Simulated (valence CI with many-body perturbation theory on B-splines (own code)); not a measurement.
## Forbidden lines of Ds59+

Calculated by configuration interaction combined with many-body perturbation theory (CI+MBPT): five valence electrons over a frozen Dirac-Fock core [Kr] 4d10, a basis of 7 s, 7 p, 7 d, 7 f, 4 g, 2 h functions for each j, with the one-electron correlation potential Σ1 (screened to all orders), the two-electron term Σ2, the three-electron term Σ3, Breit, model QED; selected single and double excitations, second order for the rest, scaled by the run's own slope (own B-spline code, finite nucleus).

No measured spectrum was set against this ion. As an estimate, large intervals hold to a few tenths of a per cent, small ones and those within an open d or f shell to about a per cent. Among the levels kept, up to 960 cm⁻¹ of a level comes from second order outside the variational space, and about a tenth of that is noise between levels of different J, which matters for small intervals. Only levels of the ground parity were solved; by the run's estimate the other parity begins above the list, which can be wrong where configurations are misplaced. The start configuration was taken from a lighter ion of the sequence.

Lines 1 to 50 of 120 in falling wavelength, among levels below 1624700 cm⁻¹, chosen from the decays that carry over 1 % of a level's rate. Wavelengths and rates use the calculated energies. Electric multipoles are in the length gauge, E1 and E2 with the static RPA response of the core. Weak lines are less certain than strong ones. Lines between different terms over intervals too small for the method are left out, as are lines whose strength nearly cancels. Branching is blank where the lifetime is uncertain.

Levels are named by their leading jj configuration (3d3/2^4 stands for four electrons in 3d with j = 3/2), which in mixed levels can hold well under half, so a name can repeat and another be missing. Letters in brackets count levels of one name in rising energy.

```
λ vac (Å)                         Upper                         Lower  Type   A (s⁻¹)  Branch %
    15280        (4f5/2^4 4f7/2) J=13/2    (4f5/2^4 4f7/2) J=11/2 [a]    M1  3.04e+00       1.1
     7731    (4f5/2^4 4f7/2) J=11/2 [a]     (4f5/2^4 4f7/2) J=9/2 [a]    M1  2.85e+01     100.0
     4790         (4f5/2^4 4f7/2) J=1/2     (4f5/2^4 4f7/2) J=3/2 [a]    M1  3.66e+02      81.1
     3877     (4f5/2^4 4f7/2) J=9/2 [b]     (4f5/2^4 4f7/2) J=7/2 [b]    M1  2.43e+02       4.9
     3097    (4f5/2^4 4f7/2) J=11/2 [b]     (4f5/2^4 4f7/2) J=9/2 [b]    M1  2.88e+02       8.9
     3067        (4f5/2^4 4f7/2) J=13/2        (4f5/2^4 4f7/2) J=15/2    M1  2.73e+02      98.9
     2924      (4f5/2^3 4f7/2^2) J=21/2  (4f5/2^3 4f7/2^2) J=17/2 [a]    E2  2.27e-07          
     2836      (4f5/2^3 4f7/2^2) J=19/2  (4f5/2^3 4f7/2^2) J=17/2 [a]    M1  5.32e+02      96.1
     2363  (4f5/2^3 4f7/2^2) J=17/2 [b]  (4f5/2^3 4f7/2^2) J=17/2 [a]    M1  1.88e+01       3.1
     2296     (4f5/2^4 4f7/2) J=5/2 [b]     (4f5/2^4 4f7/2) J=7/2 [b]    M1  6.72e+02       1.0
     1860     (4f5/2^4 4f7/2) J=9/2 [b]    (4f5/2^4 4f7/2) J=11/2 [a]    M1  5.41e+02      10.9
     1683  (4f5/2^3 4f7/2^2) J=17/2 [b]  (4f5/2^3 4f7/2^2) J=15/2 [a]    M1  1.39e+01       2.3
     1657     (4f5/2^4 4f7/2) J=9/2 [a]     (4f5/2^4 4f7/2) J=7/2 [a]    M1  3.83e+03      98.6
     1604  (4f5/2^3 4f7/2^2) J=13/2 [c]  (4f5/2^3 4f7/2^2) J=11/2 [a]    M1  2.11e+03       1.0
     1500     (4f5/2^4 4f7/2) J=9/2 [b]     (4f5/2^4 4f7/2) J=9/2 [a]    M1  6.85e+02      13.8
     1258    (4f5/2^4 4f7/2) J=11/2 [b]        (4f5/2^4 4f7/2) J=13/2    M1  1.77e+03      55.1
     1230   (4f5/2^3 4f7/2^2) J=5/2 [c]   (4f5/2^3 4f7/2^2) J=3/2 [a]    M1  4.89e+03       1.8
     1162    (4f5/2^4 4f7/2) J=11/2 [b]    (4f5/2^4 4f7/2) J=11/2 [a]    M1  8.25e+02      25.7
     1144     (4f5/2^4 4f7/2) J=7/2 [b]     (4f5/2^4 4f7/2) J=5/2 [a]    M1  8.88e+03      31.6
     1039  (4f5/2^3 4f7/2^2) J=15/2 [c]  (4f5/2^3 4f7/2^2) J=15/2 [a]    M1  2.17e+03       1.7
     1010    (4f5/2^4 4f7/2) J=11/2 [b]     (4f5/2^4 4f7/2) J=9/2 [a]    M1  3.28e+02      10.2
    987.8     (4f5/2^4 4f7/2) J=7/2 [b]     (4f5/2^4 4f7/2) J=7/2 [a]    M1  5.09e+03      18.1
    817.2     (4f5/2^4 4f7/2) J=5/2 [b]     (4f5/2^4 4f7/2) J=3/2 [a]    M1  4.98e+03       7.5
    809.2     (4f5/2^4 4f7/2) J=3/2 [b]         (4f5/2^4 4f7/2) J=1/2    M1  4.65e+02       3.7
    787.3     (4f5/2^4 4f7/2) J=9/2 [b]     (4f5/2^4 4f7/2) J=7/2 [a]    M1  3.51e+03      70.4
    763.5     (4f5/2^4 4f7/2) J=5/2 [b]     (4f5/2^4 4f7/2) J=5/2 [a]    M1  4.67e+03       7.0
    762.6     (4f5/2^4 4f7/2) J=7/2 [c]     (4f5/2^4 4f7/2) J=5/2 [b]    M1  4.37e+03      13.0
    692.2     (4f5/2^4 4f7/2) J=3/2 [b]     (4f5/2^4 4f7/2) J=3/2 [a]    M1  9.19e+02       7.4
    690.7     (4f5/2^4 4f7/2) J=5/2 [b]     (4f5/2^4 4f7/2) J=7/2 [a]    M1  3.67e+03       5.5
    671.7     (4f5/2^4 4f7/2) J=7/2 [c]     (4f5/2^4 4f7/2) J=9/2 [b]    M1  2.19e+03       6.5
    653.3     (4f5/2^4 4f7/2) J=3/2 [b]     (4f5/2^4 4f7/2) J=5/2 [a]    M1  8.92e+02       7.2
    572.5     (4f5/2^4 4f7/2) J=7/2 [c]     (4f5/2^4 4f7/2) J=7/2 [b]    M1  1.05e+03       3.1
    547.4  (4f5/2^3 4f7/2^2) J=13/2 [a]    (4f5/2^4 4f7/2) J=11/2 [b]    M1  9.56e+03       1.6
    496.4   (4f5/2^3 4f7/2^2) J=7/2 [a]     (4f5/2^4 4f7/2) J=9/2 [b]    M1  1.45e+04       1.3
    482.3  (4f5/2^3 4f7/2^2) J=11/2 [a]     (4f5/2^4 4f7/2) J=9/2 [b]    M1  2.45e+04       3.6
    472.9   (4f5/2^3 4f7/2^2) J=9/2 [b]    (4f5/2^4 4f7/2) J=11/2 [b]    M1  2.39e+04       4.4
    470.9   (4f5/2^3 4f7/2^2) J=5/2 [b]     (4f5/2^4 4f7/2) J=5/2 [b]    M1  3.91e+04       4.4
    467.1   (4f5/2^3 4f7/2^2) J=3/2 [b]     (4f5/2^4 4f7/2) J=3/2 [b]    M1  5.75e+04      13.1
    463.9     (4f5/2^4 4f7/2) J=7/2 [c]     (4f5/2^4 4f7/2) J=9/2 [a]    M1  4.32e+03      12.8
    440.1   (4f5/2^3 4f7/2^2) J=7/2 [a]     (4f5/2^4 4f7/2) J=7/2 [b]    M1  8.70e+04       7.9
    423.4   (4f5/2^3 4f7/2^2) J=3/2 [b]     (4f5/2^4 4f7/2) J=5/2 [b]    M1  7.23e+04      16.5
    415.6   (4f5/2^3 4f7/2^2) J=7/2 [b]     (4f5/2^4 4f7/2) J=9/2 [b]    M1  1.03e+04       2.1
    410.3   (4f5/2^3 4f7/2^2) J=9/2 [b]     (4f5/2^4 4f7/2) J=9/2 [b]    M1  1.78e+05      33.1
    407.9   (4f5/2^3 4f7/2^2) J=9/2 [a]     (4f5/2^4 4f7/2) J=9/2 [a]    M1  9.84e+04       7.4
    404.4  (4f5/2^3 4f7/2^2) J=15/2 [a]        (4f5/2^4 4f7/2) J=13/2    M1  7.36e+04      11.3
    404.2   (4f5/2^3 4f7/2^2) J=9/2 [d]    (4f5/2^4 4f7/2) J=11/2 [b]    M1  3.99e+04       7.1
    403.1  (4f5/2^3 4f7/2^2) J=11/2 [c]    (4f5/2^4 4f7/2) J=11/2 [b]    M1  3.33e+05      62.3
    392.9  (4f5/2^3 4f7/2^2) J=11/2 [a]        (4f5/2^4 4f7/2) J=13/2    M1  8.80e+03       1.3
    390.7   (4f5/2^3 4f7/2^2) J=5/2 [b]     (4f5/2^4 4f7/2) J=7/2 [b]    M1  9.28e+04      10.5
    389.4   (4f5/2^3 4f7/2^2) J=9/2 [c]     (4f5/2^4 4f7/2) J=9/2 [b]    M1  1.27e+04       3.5
```

Cost: the run behind this needed 5.5 min of wall time on one thread of Intel Xeon at 2.3 GHz. The host was shared, so the time is rough.
